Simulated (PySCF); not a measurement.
## Assignment exercise: C$_{5}$H$_{8}$O$_{3}$

Mapped SMILES: `[CH3:1][O:2][C@@H:3]([CH3:4])[O:5][CH:6]=[C:7]=[O:8]` (H(Xn): hydrogen on atom n).

- GIAO PBE0/pcSseg-1 shieldings
- coordinates at the GFN2-xTB level
- code: PySCF
- one conformer, relativity neglected, in vacuum, equivalent nuclei averaged

δ = σ(ref) − σ, references computed at the same level: 13C (σ = 186.93 ppm) and 1H (σ = 31.72 ppm) vs TMS.

(1) Assign these signals to the numbered atoms. 13C{1H} NMR (computed): δ 254.8, 106.1, 79.4, 58.1, 21.2.

(2) Assign these signals to the numbered atoms. 1H NMR (400 MHz, computed): δ 6.70 (s, 1H), 4.04 (q, 1H), 3.69 (s, 3H), 1.29 (d, 3H).

Answers

(1) 
| δ (ppm) | atoms | environment | reason |
| --- | --- | --- | --- |
| 254.8 | C7 | central carbon of a ketene | – |
| 106.1 | C3 | sp3 carbon bearing two oxygens | 2 electronegative neighbours deshield it |
| 79.4 | C6 | terminal carbon of a ketene | – |
| 58.1 | C1 | methyl carbon bonded to O | the inductive effect lowers its shielding |
| 21.2 | C4 | methyl carbon | a saturated carbon with 1 carbon neighbour and no heteroatom attached |

(2) 
6.70 → H(C6), hydrogen on a terminal carbon of a ketene
4.04 → H(C3), hydrogen on an sp3 carbon bearing two oxygens: its carbon carries O, hence the downfield position
3.69 → H(C1), hydrogen on a methyl carbon bonded to O: its carbon carries O, an electronegative neighbour
1.29 → H(C4), hydrogen on a methyl carbon

Shifts are as computed. Against solution values, carbons near 30 ppm lie about +3 ppm off and those near 130 ppm about +5 ppm. Of 1211 compounds with measured shifts, 218 miss one by over three times the rms of a fit or turn the order of signals round; such compounds aren't used in these exercises. No couplings were computed; multiplicities are counted from neighbouring protons, with m where these are inequivalent, close in shift, in a saturated or five-membered ring or joined by F or P, and br s for small geminal =CH2 splittings.

The PBE0/pcSseg-1 NMR shielding run behind this (16 atoms in its input) took 36 s of wall time on one thread (processor not recorded).
